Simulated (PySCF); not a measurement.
Work out the structure from these simulated measurements.

Formula: C6H6FN.

| Item | Value |
| --- | --- |
| Rotational structure | rotational constants A, B, C: 5.667, 1.461, 1.163 GHz [PBE0-D3(BJ)/def2-TZVP] |
| 1H NMR | chemical shifts (computed TMS as zero) by class: 7.04 (2 H), 6.67 (2 H), 3.25 (2 H) ppm [GIAO B97-2/pcSseg-2] |
| NMR, other nuclei | isotropic shieldings of nuclei other than C and H, by class: 192 (1 N), 310 (1 F) ppm [GIAO B97-2/pcSseg-2] |
| Dipole | 2.97 D [B97-2/pcSseg-2] |
| 13C NMR | chemical shifts (computed TMS as zero) by class: 165.3 (1 C), 150.1 (1 C), 122.4 (2 C), 119.5 (2 C) ppm [GIAO B97-2/pcSseg-2] |

Gas-phase values; electronic properties from PySCF, density fitting. Levels stand in brackets. Isolated species at its PBE0-D3(BJ)/def2-TZVP geometry, gas phase. NMR classes are plain means over equivalent atoms (diastereotopic ones count apart unless rotation or inversion swaps them), as if these changed places fast.

Q: Give a SMILES that accounts for the data.

A: Numbering: `[NH2:1][c:2]1[cH:3][cH:4][c:5]([F:6])[cH:7][cH:8]1`. Its formula, C6H6FN, gives 4 degrees of unsaturation: 1 ring and 3 π bonds in the structure found (Kekulé form). 6 carbons fall into 4 classes; from least to most shielded: aromatic C–F carbon [C5] (165.3 ppm), aromatic carbon bearing nitrogen [C2] (150.1 ppm), aromatic CH carbon [C4/C7] (122.4 ppm, 2 C), aromatic CH carbon [C3/C8] (119.5 ppm, 2 C). Hydrogen classes from least to most shielded: 2 H on 2 aromatic CH carbons, C4/C7 (7.04 ppm), 2 H on 2 aromatic CH carbons, C3/C8 (6.67 ppm), 2 H on an aniline-type nitrogen, N1 (3.25 ppm). The other shieldings belong to: 192 ppm, aniline-type nitrogen [N1]; 310 ppm, aryl fluorine [F6]. The optimised geometry has point group Cs and is an asymmetric top. Structure: `Nc1ccc(F)cc1`. Computed isomers that give other values at the same levels: `Nc1ccccc1F` (13C chemical shifts (computed TMS as zero) by class: 160.3 (1 C), 142.5 (1 C), 130.7 (1 C), 123.2 (1 C), 121.4 (1 C), 120.6 (1 C) ppm); `Nc1cccc(F)c1` (13C chemical shifts (computed TMS as zero) by class: 175.0 (1 C), 156.4 (1 C), 137.8 (1 C), 113.3 (1 C), 109.4 (1 C), 105.1 (1 C) ppm). The assignments are read from this structure; whether some other isomer fits the data as well wasn't checked.

Shape of the structure used: `[NH2:1][c:2]1[cH:3][cH:4][c:5]([F:6])[cH:7][cH:8]1`: H–N1–C2–C3 -25°, H–N1–C2–C3 -158°.

Wall time of the runs with 14 atoms in the input: B97-2/pcSseg-2 NMR shielding (3 runs), 45 to 67 s each; PBE0-D3(BJ)/def2-TZVP geometry optimisation, 4.4 min. They ran on one thread of various Arm Neoverse and Intel Xeon processors. The times give a sense of scale, and aren't a controlled comparison. The hosts were shared with other jobs, which can slow a run.
